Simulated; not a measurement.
Ra3+, configuration [Xe] 4f14 5d10 6s1.5 6p5 5f0.5 (fractional occupations, a model configuration).

All-electron calculation, Dirac Kohn-Sham, PBE, spin-unpolarised, spherical densities, finite nucleus; open shells fill j = l - 1/2 first; Fermi nuclear charge, rms radius 5.7211 fm. Program: a radial shooting solver on a logarithmic mesh with Libxc functionals.

Energy parts (eV):
| part | energy |
|---|---|
| total | -681270.96 |
| kinetic | 815166.23 |
| electron-nucleus | -1739479.90 |
| Hartree | 255037.45 |
| exchange-correlation | -11994.75 |

Orbitals (lengths in bohr, moments of r in powers of bohr; r(90%) holds 90 % of the orbital's charge):
| orbital | occ. | eigenvalue (eV) | r(90%) | <r^2> |
|---|---|---|---|---|
| 1s1/2 | 2 | -103925.3 | 0.0269 | 0.0002965 |
| 2s1/2 | 2 | -19101.43 | 0.0953 | 0.004399 |
| 2p1/2 | 2 | -18406.62 | 0.0829 | 0.003056 |
| 2p3/2 | 4 | -15331.62 | 0.0957 | 0.004227 |
| 3s1/2 | 2 | -4755.894 | 0.232 | 0.02844 |
| 3p1/2 | 2 | -4437.350 | 0.224 | 0.02565 |
| 3p3/2 | 4 | -3737.413 | 0.248 | 0.03185 |
| 3d3/2 | 4 | -3219.542 | 0.223 | 0.02404 |
| 3d5/2 | 6 | -3074.369 | 0.229 | 0.02571 |
| 4s1/2 | 2 | -1185.109 | 0.493 | 0.1335 |
| 4p1/2 | 2 | -1043.025 | 0.497 | 0.1340 |
| 4p3/2 | 4 | -864.8431 | 0.547 | 0.1628 |
| 4d3/2 | 4 | -634.7921 | 0.561 | 0.1647 |
| 4d5/2 | 6 | -601.6847 | 0.576 | 0.1741 |
| 4f5/2 | 6 | -300.5777 | 0.602 | 0.1748 |
| 4f7/2 | 8 | -292.3455 | 0.610 | 0.1798 |
| 5s1/2 | 2 | -265.5963 | 1.04 | 0.6001 |
| 5p1/2 | 2 | -212.6790 | 1.10 | 0.6626 |
| 5p3/2 | 4 | -173.5827 | 1.21 | 0.8095 |
| 5d3/2 | 4 | -96.5414 | 1.43 | 1.087 |
| 5d5/2 | 6 | -90.9726 | 1.48 | 1.156 |
| 5f5/2 | 0.5 | -18.7483 | 3.07 | 4.319 |
| 5f7/2 | 0 | -18.3633 | 3.14 | 4.513 |
| 6s1/2 | 1.5 | -58.1975 | 2.34 | 3.035 |
| 6p1/2 | 2 | -43.7028 | 2.65 | 3.826 |
| 6p3/2 | 3 | -37.4647 | 2.94 | 4.728 |

The highest occupied level is 5f5/2 at -18.748 eV. The electron density at the nucleus is 4.434e+06 e/bohr^3. The density falls to 0.001 e/bohr^3 at r = 3.77 bohr. Summed over all electrons, <r^2> = 51.49 bohr^2, which gives a Langevin (diamagnetic) susceptibility term of -40.8 x 10^-6 cm^3/mol.

The run behind this took 0.25 s (wall time) on one thread (processor not recorded).
